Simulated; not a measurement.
Reactions of ClGe₂H₅O, SMILES `[OH][GeH]([Cl])[GeH3]`.

Calculated with an electronic-structure code (gas phase, PBE0-D4/def2-TZVP geometries, no zero-point term in ΔE). CCSD(T)/CBS is the MP2 limit (def2-TZVPP, def2-QZVPP) plus CCSD(T) − MP2 in def2-TZVPP, frozen cores. This one scheme is used for every species, atoms too. For atomizations the MP2-based limit and the directly extrapolated one differ by several kJ/mol either way, and by 10 to 25 for some Ge, Se and Sn compounds, so smaller differences from it don't rank the levels. No spin–orbit coupling; open shells (•) take unrestricted orbitals. Spin–orbit coupling would lower the free atoms: a little for Cl, O; clearly for Ge. Elements past krypton have def2 core potentials. For Br, Ge, Se, Te outer-core shells are correlated without core-valence functions, so the limit isn't a true one: a few kJ/mol of doubt a bond, and 10 to 20 or more in all where bonds break to atoms. Scalar relativity is left out up to krypton. One conformer a species, not always the lowest. Close contacts that the SMILES don't draw, and that count in the energies: B···Cl 2.26 Å in `ClC1BCC1`.

Q: Order these by ΔE at CCSD(T)/CBS, lowest first. (An estimate is asked.)
A. `[OH][GeH]([Cl])[GeH3]` + `CO[CH2][AlH][CH3]` → `C[O][GeH]([OH])[Cl]` + `[CH3][AlH][CH2][GeH3]`
B. `[OH][GeH]([Cl])[GeH3]` + `FC([SiH3])[TeH]` → `[F][GeH]([Cl])[GeH3]` + `OC([SiH3])[TeH]`
C. `[OH][GeH]([Cl])[GeH3]` → Cl• + 2 Ge• + 5 H• + O•
D. `[OH][GeH]([Cl])[GeH3]` + `FC1BCC1` → `[OH][GeH]([F])[GeH3]` + `ClC1BCC1`
E. `[OH][GeH]([Cl])[GeH3]` + `C=C(Cl)[SeH]` → `C=[C]([GeH3])[SeH]` + `[OH][GeH]([Cl])[Cl]`
F. `[OH][GeH]([Cl])[GeH3]` + HCl → `[OH][GeH]([Cl])[Cl]` + GeH₄
G. `[OH][GeH]([Cl])[GeH3]` + `NBBr` → `[OH][GeH2][GeH3]` + `NB(Cl)Br`

A: A (-29.0 kcal/mol), E (-24.9 kcal/mol), F (-11.1 kcal/mol), B (-8.5 kcal/mol), D (-2.6 kcal/mol), G (+3.8 kcal/mol), C (+627.4 kcal/mol).

Largest T1 diagnostic: 0.012, for `[OH][GeH]([F])[GeH3]`.

Wall-clock times of runs on species here (2 to 14 atoms): PBE0-D4/def2-TZVPP single point (18 runs), 0.2 to 4.5 s each; MP2/def2-QZVPP single point (16 runs), 9.5 to 34 s each; PBE0-D4/def2-TZVP relaxation (18 runs), 0.65 to 63 s each; CCSD(T)/def2-TZVPP single point (18 runs), 0.25 s to 4.6 min each. They ran on 2 to 4 threads of various AMD EPYC, Arm Neoverse and Intel Xeon processors (where recorded). Some hosts were shared, so the times are rough. The program was a development build.
